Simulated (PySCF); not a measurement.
H$_{4}$NSi, charge -1, singlet, at a GFN2-xTB geometry (a state made from the parent by changing its charge); DF-B3LYP/aug-pcseg-1 run with PySCF.

PySCF was given this input:
```python
from pyscf import gto, scf, dft

mol = gto.M(
    atom='''
N     1.060816   -0.446749   -0.278868
Si   -0.432845    0.146065    0.084595
H     1.844198    0.031176    0.166232
H    -0.949830    0.136331    1.526224
H    -1.448068   -0.671379   -0.651863
H    -0.812176    1.586205   -0.272849
''',
    basis='aug-pcseg-1',
    charge=-1,
    spin=0,
    verbose=4,
)

mf = dft.RKS(mol)
mf.xc = 'b3lyp'
mf = mf.density_fit(auxbasis='def2-universal-jkfit')
mf.kernel()
```

Write the output that PySCF gives for this input, abridged.


```
PySCF version 2.14.0

[INPUT] verbose = 4
[INPUT] num. atoms = 6
[INPUT] num. electrons = 26
[INPUT] charge = -1
[INPUT] spin (= nelec alpha-beta = 2S) = 0
[INPUT] symmetry False subgroup None
[INPUT] Mole.unit = angstrom
[INPUT] Symbol           X                Y                Z      unit          X                Y                Z       unit  Magmom
[INPUT]  1 N      1.060816000000  -0.446749000000  -0.278868000000 AA    2.004651708557  -0.844233256423  -0.526984144905 Bohr   0.0
[INPUT]  2 Si    -0.432845000000   0.146065000000   0.084595000000 AA   -0.817958504387   0.276022846385   0.159861381508 Bohr   0.0
[INPUT]  3 H      1.844198000000   0.031176000000   0.166232000000 AA    3.485029139471   0.058914101659   0.314132953139 Bohr   0.0
[INPUT]  4 H     -0.949830000000   0.136331000000   1.526224000000 AA   -1.794918564896   0.257628252288   2.884145364738 Bohr   0.0
[INPUT]  5 H     -1.448068000000  -0.671379000000  -0.651863000000 AA   -2.736451929747  -1.268722435784  -1.231842540737 Bohr   0.0
[INPUT]  6 H     -0.812176000000   1.586205000000  -0.272849000000 AA   -1.534790204945   2.997493027416  -0.515609883361 Bohr   0.0

nuclear repulsion = 58.2802381788396
number of shells = 14
number of NR pGTOs = 131
number of NR cGTOs = 86
basis = aug-pcseg-1
ecp = {}

******** <class 'pyscf.df.df_jk.DFRKS'> ********
method = DFRKS
initial guess = minao
damping factor = 0
level_shift factor = 0
DIIS = <class 'pyscf.scf.diis.CDIIS'>
diis_start_cycle = 1
diis_space = 8
diis_damp = 0
SCF conv_tol = 1e-09
SCF conv_tol_grad = None
SCF max_cycles = 50
direct_scf = False
XC library pyscf.dft.libxc version 7.1.2
    S. Lehtola, C. Steigemann, M. J. T. Oliveira, and M. A. L. Marques,  SoftwareX 7, 1–5 (2018)
XC functionals = b3lyp
    P. J. Stephens, F. J. Devlin, C. F. Chabalowski, and M. J. Frisch,  J. Phys. Chem. 98, 11623 (1994)
radial grids:
    Treutler-Ahlrichs [JCP 102, 346 (1995); DOI:10.1063/1.469408] (M4) radial grids

becke partition: Becke, JCP 88, 2547 (1988); DOI:10.1063/1.454033
pruning grids: <function nwchem_prune>
grids dens level: 3
symmetrized grids: False
atomic radii adjust function: <function treutler_atomic_radii_adjust>
small_rho_cutoff = 0
Set gradient conv threshold to 3.16228e-05
Initial guess from minao.
tot grids = 72320
******** <class 'pyscf.df.df.DF'> ********
auxbasis = def2-universal-jkfit
init E= -346.477741770765
  HOMO = -0.286138458134877  LUMO = -0.033297262159254  gap/eV = 6.88016
cycle= 1 E= -346.53294276215  delta_E= -0.0552  |g|= 0.695  |ddm|= 3.07
  HOMO = 0.12252709470424  LUMO = 0.134187597732337  gap/eV = 0.31730
cycle= 2 E= -343.199040499133  delta_E= 3.33  |g|= 2.25  |ddm|=  366
  HOMO = -0.0976165996993617  LUMO = 0.0823793081877997  gap/eV = 4.89794
cycle= 3 E= -346.630914097383  delta_E= -3.43  |g|= 0.287  |ddm|=  366
  HOMO = -0.00499964918548512  LUMO = 0.106078535701723  gap/eV = 3.02259
cycle= 4 E= -346.662788951208  delta_E= -0.0319  |g|= 0.0718  |ddm|= 0.976
  HOMO = 0.00180515291255334  LUMO = 0.112050805461172  gap/eV = 2.99994
cycle= 5 E= -346.664195990297  delta_E= -0.00141  |g|= 0.0231  |ddm|= 0.239
  HOMO = -0.000382564056392809  LUMO = 0.112341703942636  gap/eV = 3.06738
cycle= 6 E= -346.664343672407  delta_E= -0.000148  |g|= 0.0048  |ddm|= 0.0725
  HOMO = -0.00132893013895519  LUMO = 0.112060200888293  gap/eV = 3.08548
cycle= 7 E= -346.664351538989  delta_E= -7.87e-06  |g|= 0.0017  |ddm|= 0.012
  HOMO = -0.00155263279143369  LUMO = 0.111992208264712  gap/eV = 3.08971
cycle= 8 E= -346.664352242855  delta_E= -7.04e-07  |g|= 0.000434  |ddm|= 0.00264
  HOMO = -0.00163190301381411  LUMO = 0.111971111708629  gap/eV = 3.09130
cycle= 9 E= -346.664352297983  delta_E= -5.51e-08  |g|= 6.57e-05  |ddm|= 0.00103
  HOMO = -0.00164739852281093  LUMO = 0.111967314412423  gap/eV = 3.09161
cycle= 10 E= -346.66435229932  delta_E= -1.34e-09  |g|= 7.36e-06  |ddm|= 0.000142
  HOMO = -0.00164824722599644  LUMO = 0.111967392362649  gap/eV = 3.09164
cycle= 11 E= -346.664352299343  delta_E= -2.37e-11  |g|= 5.89e-07  |ddm|= 2.58e-05
  HOMO = -0.0016479263882081  LUMO = 0.111967437787012  gap/eV = 3.09163
Extra cycle  E= -346.664352299341  delta_E= 2.61e-12  |g|= 1.03e-06  |ddm|= 3.55e-06
converged SCF energy = -346.664352299341
```
